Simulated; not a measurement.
Two isomers of C2H6BFSi: A = `C=C(F)B[SiH3]`, B = `B[C@@H]1C[Si@@H]1F`.

Program: an electronic-structure code. Geometries: PBE0-D4/def2-TZVP. ΔE: electronic, gas phase. CBS: MP2 limit from def2 TZ/QZ plus the TZ coupled-cluster correction, frozen cores. DFT in def2-TZVPP. B3LYP here is the variant with VWN-RPA as its local correlation; programs differ in this. One conformer a species, not always the lowest.

A:

```xyz
11

C    -0.815   -0.771    2.017
C    -0.240   -0.675    0.816
F     0.305   -1.797    0.291
B    -0.157    0.621   -0.003
Si    0.736    0.667   -1.808
H    -1.258    0.110    2.459
H    -0.853   -1.707    2.565
H    -0.652    1.584    0.503
H     0.700    2.012   -2.442
H     2.163    0.255   -1.672
H     0.070   -0.300   -2.726
```

B:

```xyz
11

B    -1.612   -0.053   -0.119
C    -0.355    0.228    0.648
C     0.878    0.987    0.059
Si    0.946   -0.789   -0.257
F     0.720   -1.378   -1.716
H    -2.512   -0.640    0.408
H    -1.698    0.240   -1.280
H    -0.321    0.041    1.720
H     0.637    1.652   -0.765
H     1.541    1.438    0.790
H     1.777   -1.726    0.513
```

Task: Which isomer does CCSD(T)/CBS put lower? Give the gap. (Best estimate.)

Result: Computed: B, by 203.6 kJ/mol.

Task: Give E(B) − E(A) in kJ/mol with B3LYP-D4, B2PLYP, CCSD/def2-TZVPP, HF/def2-TZVPP, PBE-D4, CCSD(T)/def2-TZVPP, ωB97M-V. (An estimate is asked.)

Result: the program gave: B3LYP-D4 -181.5, B2PLYP -193.8, CCSD/def2-TZVPP -195.7, HF/def2-TZVPP -168.9, PBE-D4 -188.1, CCSD(T)/def2-TZVPP -196.1, ωB97M-V -205.4. None reverses the order clearly.

Largest T1 diagnostic: 0.013.

In def2-TZVPP, CCSD(T) changes the Hartree–Fock value by −27.1 kJ/mol (the triples alone add −0.3 kJ/mol) and MP2 changes it by −56.9 kJ/mol. From PBE to PBE0 (25 % exact exchange), in def2-TZVPP and without D4, E(B) − E(A) moves by −12.6 kJ/mol.

Wall times of runs on species here (11 atoms): B97M-V/def2-TZVPP single point, 2.5 s; PBE-D4/def2-TZVPP single point (2 runs), 1 to 4.2 s each; B3LYP-D4/def2-TZVPP single point (2 runs), 1.5 to 7 s each; wB97M-V/def2-TZVPP single point (2 runs), 3.4 to 17 s each; PBE0-D4/def2-TZVP vibrational analysis, 52 s; CCSD(T)/def2-TZVPP single point (2 runs), 33 s to 3.3 min each. They ran on 4 threads of AMD EPYC 9R45 or Arm Neoverse N1. The hosts were shared, and the program was a development build.
